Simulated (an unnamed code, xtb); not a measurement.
**C2HFTe: which of two isomers lies lower**

We compare I, `FC=C=[Te]`, a singlet, with II, `FC1=C[Te]1`, a singlet. Both are isolated molecules in the gas phase, relaxed with PBE0-D3(BJ)/def2-SVP.

Energies in hartree; the thermal terms are from PBE0-D3(BJ)/def2-SVP harmonic frequencies (ideal gas, rigid rotor, one conformer each, 298.15 K, 1 atm) and include the zero-point energy:

|  | I | II |
| --- | --- | --- |
| E, CCSD(T)/def2-TZVPP | −443.765456 | −443.745600 |
| zero-point energy | 0.022246 | 0.021636 |
| H(298 K) − E | 0.027643 | 0.026892 |
| G(298 K) − E | −0.006968 | −0.007324 |

Q: Work out ΔE, ΔE₀, ΔH and ΔG for I → II in kcal/mol (1 Eh = 627.51 kcal/mol) and the equilibrium ratio [II]/[I].

A: 1. ΔE = −443.745600 − (−443.765456) = +0.019856 Eh = +12.46 kcal/mol.
2. ΔE₀ = ΔE + ΔZPE = +0.019856 + (−0.000610) Eh = +12.08 kcal/mol.
3. ΔH = ΔE + (−0.000751) Eh = +11.99 kcal/mol.
4. ΔG = ΔE + (−0.000356) Eh = +12.24 kcal/mol, so ΔS = (ΔH − ΔG)/T = −3.5 J/(mol K).
5. kT = 0.9442 mEh, so K = [II]/[I] = exp(−ΔG/kT) = exp(−20.65) ≈ 1.1 × 10^−9.

Structure I is favoured at this temperature. An error of 1 kcal/mol in ΔG would change K by a factor of 5.4. Mirror images and further conformers aren't counted.

As drawn, II has 2 C–Te in place of 1 C=Te. Structure I has no ring, II a 3-membered ring.

Other levels gave ΔE = +8.9 (GFN2-xTB); +11.8 (HF/STO-3G, GFN2-xTB geometries); +11.3 (r2SCAN-D4/def2-SVP, GFN2-xTB geometries); +9.1 (PBE0-D3(BJ)/def2-SVP); +13.7 (HF/def2-TZVPP); +9.4 (MP2/def2-TZVPP) kcal/mol. The correlated steps freeze 7 core orbitals; the filled d shell of Te is correlated, in a basis made for valence electrons. Atoms past krypton carry core potentials in the def2 sets, without spin–orbit terms. Programs: unnamed code, xtb 6.7.1.

Wall time of the runs with 5 atoms in the input: unnamed code (10 runs), 0.42 s to 1.7 min each. They ran on one thread of Arm Neoverse V1. The hosts were shared with other jobs. The unnamed code was a development build.
